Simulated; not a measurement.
All-electron atom: Es16+ in [Hg] 5f3. All-electron calculation, scalar-relativistic Kohn-Sham, PBE, spin-unpolarised, spherical densities, point nucleus. Program: a radial shooting solver on a logarithmic mesh with Libxc functionals.

Radial electron density D(r) = 4 pi r^2 rho(r):

r (bohr),D(r) (e/bohr)
0.000891,29.17
0.001179,40.48
0.001547,54.64
0.002048,72.58
0.002709,93.29
0.003585,114.8
0.004743,133.7
0.006275,145.3
0.008303,145.7
0.0109,136.8
0.01442,127.6
0.01908,134.2
0.02525,163.5
0.0334,194.7
0.0442,192.9
0.05848,164.0
0.07676,164.2
0.1016,192.8
0.1344,169.5
0.1778,124.4
0.2352,139.7
0.3113,126.4
0.4118,67.39
0.5406,48.82
0.7153,40.12
0.9464,19.52
1.252,5.638
1.657,0.7959
2.192,0.03437
2.9,0.0002734

D(r) has 4 maxima, at r = 0.00731, 0.0380, 0.107, 0.259 bohr, and minima at 0.0153, 0.0670, 0.187 bohr, inside which lie 1.81, 10.73, 30.14 electrons.

Time and hardware: the run behind this took 0.17 s of wall time on one thread (processor not recorded).
